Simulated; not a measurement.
Trial structure: [H3O4Si]− (intended: bonds 3 H–O, 4 O–Si), bond O4-H7 stretched by 0.5 A.

```xyz
8

O     -1.4397     0.8152     0.5353
Si    -0.1934     0.0725     0.0132
O     -0.4940    -1.2539    -0.9808
O      0.8944     0.9606    -0.9125
O      0.8261    -0.5779     1.1870
H     -1.2573    -1.0777    -1.5226
H      1.3534     2.1092    -0.1537
H      0.3102    -1.0483     1.8339
```
Charge -1, spin multiplicity 1.

The numbers are results of PBE0/def2-TZVPD, restricted, not measurements.

After 15 energy evaluations the energy has fallen by 60.0 kcal/mol and the intended bonds are there. Against the start: Newly counted as bonds: O4–H7 (1.45 → 0.96 Å). The end point (C3): minimum.

Final geometry:
```xyz
8

O     -1.3189     0.8026     0.5747
Si    -0.0718     0.0435     0.0311
O     -0.3979    -1.1284    -1.1341
O      1.0891     1.0122    -0.7116
O      0.8140    -0.8004     1.1889
H     -1.2786    -0.9505    -1.4688
H      0.9149     1.9145    -0.4383
H      0.2490    -0.8938     1.9578
```

Bonds are judged by distance (1.2 times the sum of covalent radii, 1.32 for bridging hydrogen, 1.5 where pieces are held stiffly; atoms across a flat four-ring of two O, N, S or halogen bridges, and doubly bridged s-block atoms, are not joined).
